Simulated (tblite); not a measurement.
Species: C₄H₁₁F₃P₂Si.
Numbering: `[CH3:1][P:2]([CH2:3][SiH3:4])[P:5]([CH3:6])[C:7]([F:8])([F:9])[F:10]` (hydrogens: H11, H12, H13 on C1; H14, H15 on C3; H16, H17, H18 on Si4; H19, H20, H21 on C6)

Computed with GFN2-xTB (tblite), gas phase: L-BFGS steps from a force-field or distance-geometry start until the largest atomic force falls under 0.01 eV/Å.

Geometry at step 1:
```
atom  x, y, z in Å
C1      0.8393    1.4182   -1.2895
P2      0.2493   -0.2103   -0.6473
C3      1.4546   -0.4688    0.7498
Si4     3.0632   -1.2211    0.0991
P5     -1.3892    0.6046    0.6946
C6     -2.1208   -1.0116    1.1787
C7     -2.6306    1.0689   -0.5489
F8     -3.7648    1.3245    0.1328
F9     -2.7958    0.0642   -1.4183
F10    -2.1882    2.1862   -1.1484
H11     0.1208    1.8057   -2.0119
H12     0.9665    2.1470   -0.4918
H13     1.7917    1.2998   -1.8002
H14     1.6650    0.4656    1.2626
H15     1.0199   -1.1572    1.4729
H16     3.9731   -1.4271    1.2493
H17     2.8107   -2.5245   -0.5337
H18     3.7071   -0.3129   -0.8574
H19    -1.4289   -1.4989    1.8681
H20    -2.2904   -1.6775    0.3345
H21    -3.0615   -0.8581    1.7044
```

Task: What forces act on the atoms?

Result: 
| atom | Fx (eV/Å) | Fy (eV/Å) | Fz (eV/Å) |
| --- | --- | --- | --- |
| C1 | 0.071 | 0.144 | -0.040 |
| P2 | -0.622 | 0.247 | 0.495 |
| C3 | -0.089 | 0.050 | -0.166 |
| Si4 | 0.535 | -0.320 | 0.011 |
| P5 | 1.923 | -0.518 | 1.124 |
| C6 | -0.041 | -0.253 | 0.135 |
| C7 | 0.660 | -0.304 | 0.597 |
| F8 | -0.288 | 0.069 | -0.912 |
| F9 | -0.766 | 0.605 | -0.585 |
| F10 | -0.835 | -0.109 | -0.531 |
| H11 | 0.003 | -0.054 | 0.028 |
| H12 | -0.052 | 0.006 | 0.098 |
| H13 | 0.056 | -0.143 | -0.026 |
| H14 | -0.115 | 0.155 | 0.038 |
| H15 | -0.123 | -0.007 | -0.021 |
| H16 | -0.176 | 0.073 | -0.181 |
| H17 | -0.044 | 0.169 | 0.037 |
| H18 | -0.054 | -0.032 | 0.032 |
| H19 | -0.024 | 0.067 | -0.022 |
| H20 | 0.035 | 0.049 | -0.142 |
| H21 | -0.053 | 0.106 | 0.032 |

The largest, 2.29 eV/Å, acts on P5; the rms over all components is 0.414 eV/Å. The forces sum to zero within rounding, as they must for an isolated molecule in no field.

Task: Give the force on P5 in Eh/bohr and in nN.

Result: 2.287 eV/Å ÷ 51.422 = 0.04447 Eh/bohr, and 2.287 eV/Å × 1.602 = 3.66 nN.

Task: How far is this geometry from the end of the optimisation?

Result: 0.313 eV above it, and 0.125 Å rms away after alignment. The bonds farthest from their final lengths, with half the difference of the two atoms' forces along the bond (positive lengthens):

```json
{"bond": "P2–P5", "now (Å)": "2.269", "final (Å)": "2.200", "force along bond (eV/Å)": "-0.87"}
{"bond": "P5–C7", "now (Å)": "1.817", "final (Å)": "1.880", "force along bond (eV/Å)": "+0.64"}
{"bond": "Si4–H16", "now (Å)": "1.481", "final (Å)": "1.464", "force along bond (eV/Å)": "-0.32"}
{"bond": "C3–Si4", "now (Å)": "1.891", "final (Å)": "1.906", "force along bond (eV/Å)": "+0.31"}
{"bond": "Si4–H17", "now (Å)": "1.471", "final (Å)": "1.462", "force along bond (eV/Å)": "-0.17"}
{"bond": "P5–C6", "now (Å)": "1.839", "final (Å)": "1.847", "force along bond (eV/Å)": "+0.14"}
```

The angle farthest from its final value is P2–P5–C7, 100.4° against 94.7°.

Of the 4 listed bonds off by 0.010 Å or more, this force points towards the final length in 4.

What follows is the cost of the whole relaxation. On Arm Neoverse N1, one thread, no GPU, on a shared host, this took 1.1 s.
